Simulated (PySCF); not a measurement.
## Basis-set dependence of excited states

Species: C₂H₈GaN.
Numbering: `[CH3:1][N:2]([CH3:3])[GaH2:4]` (hydrogens: H5, H6, H7 on C1; H8, H9, H10 on C3; H11, H12 on Ga4)

Cartesian coordinates in Å at the PBE0-D3(BJ)/def2-SVP level; atoms count from 1:
```xyz
12
C2H8GaN angstrom
C     -0.4238    1.2081    0.2296
N     -0.0383   -0.1552   -0.0248
C     -1.1435   -1.0771    0.0011
Ga     1.6838   -0.6676   -0.3432
H     -1.1533    1.5768   -0.5191
H     -0.9015    1.3229    1.2233
H      0.4500    1.8762    0.2007
H     -1.9090   -0.8248   -0.7598
H     -1.6579   -1.0768    0.9831
H     -0.8034   -2.1047   -0.1964
H      1.9083   -2.1940   -0.5956
H      2.7531    0.4727   -0.3307
```

TDDFT with PBE0 (PySCF), vertical singlets, core orbitals frozen in the response, spherical d and f functions. Geometry: PBE0-D3(BJ)/def2-SVP; no solvent, vibrations or thermal averaging. Relativistic effects, spin–orbit coupling among them, are left out although an element past zinc is present.

Task: Compare 6-31G*, def2-SVP, def2-SVPD, aug-cc-pVDZ, def2-TZVP and def2-TZVPD for this molecule.

Result: 

| basis | functions | diffuse | S1 (eV) | S2 (eV) | S3 (eV) | S4 (eV) | S5 (eV) | LUMO (eV) | α (au) |
| --- | --- | --- | --- | --- | --- | --- | --- | --- | --- |
| 6-31G* | 90 | no | 4.73 | 5.98 | 6.23 | 6.63 | 7.11 | -0.78 | 57.2 |
| def2-SVP | 114 | no | 4.83 | 6.18 | 6.19 | 6.65 | 6.80 | -0.75 | 59.2 |
| def2-SVPD | 162 | yes | 4.74 | 5.65 | 6.12 | 6.12 | 6.47 | -0.85 | 67.6 |
| aug-cc-pVDZ | 177 | yes | 4.59 | 5.23 | 5.82 | 5.90 | 6.08 | -0.96 | 69.2 |
| def2-TZVP | 189 | no | 4.72 | 5.98 | 6.14 | 6.40 | 6.61 | -0.84 | 65.4 |
| def2-TZVPD | 237 | yes | 4.68 | 5.46 | 5.98 | 6.12 | 6.36 | -0.88 | 68.9 |

States are compared by their number. Against the largest diffuse basis here (def2-TZVPD, itself not a converged limit), sets without diffuse functions differ by up to 0.15 eV in S1 and 0.75 eV in S5; the smaller diffuse sets differ by up to 0.09 and 0.28 eV. State by state, the largest deviation of a set without diffuse functions is S1 0.15, S2 0.72, S3 0.25, S4 0.53, S5 0.75 eV. The same number needn't mean the same state in each row. Against def2-TZVPD the polarisability deviates by -17% in 6-31G*, -14% in def2-SVP, -2% in def2-SVPD, 0% in aug-cc-pVDZ, -5% in def2-TZVP.

Wall-clock times with 12 atoms in the input: TDDFT PBE0/6-31G*, 7.7 s; TDDFT PBE0/def2-SVP, 10 s; TDDFT PBE0/aug-cc-pVDZ, 20 s; TDDFT PBE0/def2-TZVP, 21 s; TDDFT PBE0/def2-SVPD, 28 s; TDDFT PBE0/def2-TZVPD, 30 s. They ran on one thread (processor not recorded). Each time covers all that its run computed.
